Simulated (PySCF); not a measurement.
## Computed vibrations of [Ce(C4H4)H2]−

[Ce(C4H4)H2]− (singlet in the valence; each metal's 4f electrons, 1 of them, lie in its core potential, out of spins and levels). PySCF 2.14.0, RKS PBE0, Ce lcecp-1-SVP with ECP47, C def2-SVP, H def2-SVP; non-relativistic Hamiltonian with scalar-relativistic core potentials where named; density fitting; no spin-orbit coupling. Central differences of gradients.

```xyz
11

Ce    0.0000    0.0000   -0.6394
C     0.7292    0.7226    1.7792
C    -0.7292    0.7226    1.7792
C    -0.7292   -0.7226    1.7792
C     0.7292   -0.7226    1.7792
H     1.5016    1.4853    1.8995
H    -1.5016    1.4853    1.8995
H    -1.5016   -1.4853    1.8995
H     1.5016   -1.4853    1.8995
H     1.9861    0.0000   -1.7860
H    -1.9861    0.0000   -1.7860
```

Run from Python with OMP_NUM_THREADS=2. Where DIIS fails, smearing, a level shift and second-order steps follow.
It took 120 s on 2 threads of Arm Neoverse V1, on a shared host.

Task: What are the harmonic wavenumbers and infrared intensities?

Result: Modes are labelled in C2v; negative numbers are unstable modes, those under 60 cm⁻¹ near the noise; a finer grid moves soft modes by up to 10 cm⁻¹.
| cm⁻¹ | km/mol | symmetry |
| --- | --- | --- |
| -210 | – | b1 |
| -90 | – | a2 |
| -80 | – | b2 |
| 247 | 14.7 | b1 |
| 301 | 5.8 | a1 |
| 304 | 36.2 | b2 |
| 368 | 22.6 | b1 |
| 398 | 56.0 | b2 |
| 432 | 393.9 | a1 |
| 638 | 0.0 | a2 |
| 711 | 190.8 | a1 |
| 736 | 0.0 | a2 |
| 914 | 51.7 | b2 |
| 929 | 30.4 | b1 |
| 944 | 0.0 | a2 |
| 960 | 0.7 | a1 |
| 1053 | 966.7 | b1 |
| 1109 | 640.1 | a1 |
| 1168 | 0.0 | a2 |
| 1260 | 3.9 | a1 |
| 1290 | 7.6 | a1 |
| 1346 | 5.7 | b2 |
| 1357 | 15.3 | b1 |
| 3206 | 0.0 | a2 |
| 3222 | 15.5 | b2 |
| 3223 | 16.6 | b1 |
| 3249 | 1.9 | a1 |

Task: Is this a minimum?

Result: No: 3 unstable; the lowest moves the atoms so:
```
Ce  -0.02  0.00  0.00
C    0.04 -0.02  0.11
C    0.04  0.02 -0.11
C    0.04 -0.02 -0.11
C    0.04  0.02  0.11
H    0.07  0.00 -0.19
H    0.07  0.00  0.19
H    0.07  0.00  0.19
H    0.07  0.00 -0.19
H    0.26  0.00  0.57
H    0.26  0.00 -0.57
```

An lcecp potential fixes the number of 4f electrons, so in runs with it no electron can move into or out of that shell.
